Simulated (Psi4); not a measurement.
Psi4 was given this input:
```
memory 2 GB

molecule {
0 2
  C    -0.00000000   -0.00000000   -0.15909141
  H     0.00000000    0.00000000    0.95454846
}

set basis def2-tzvpd
set reference uks

energy('b3lyp')
print_variables()
```

### Question
What does this run give for the total energy, dipole moment, number of basis functions, <S^2>, nuclear repulsion energy?

### Answer

| Quantity | Value |
|---|---|
| total energy | -38.497477 Ha |
| dipole moment | 1.47 D |
| number of basis functions | 46 |
| <S^2> | 0.753 |
| nuclear repulsion energy | 2.8511 Eh |

These values belong to the state on which the SCF converged, which isn't shown to be the lowest.
